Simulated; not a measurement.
Problem. Successive ionisation energies (eV) of one element, from differences of total energies of ions in their ground configurations, starting at charge 66: 7649.8, 7818.4, 7987.6, 8157.2, 8962.1, 9111.5, 9258.5, 9452.7, 9605.1, 9754.9, 10759.1, 10926.8, 23764, 24171, 24571, 25109, 25526, 25936, 29138, 29563, 117356, 119158. All-electron calculation, scalar-relativistic Kohn-Sham, PBE, spin-polarised, spherical densities, finite nucleus; open shells are filled with parallel spins first (spin-orbit coupling, left out, can overturn this in heavy ions); Fermi nuclear charge, rms radius 5.7211 fm. Program: a radial shooting solver on a logarithmic mesh with Libxc functionals. Which element is it?

Solution. Radium (Z = 88). The first species listed is Ra66+ in [Ar] 3d4, the last Ra87+ in 1s1.

Cost: 22 timed runs behind this took 0.03 to 0.13 s of wall time each (median 0.1 s), on one thread (processor not recorded).
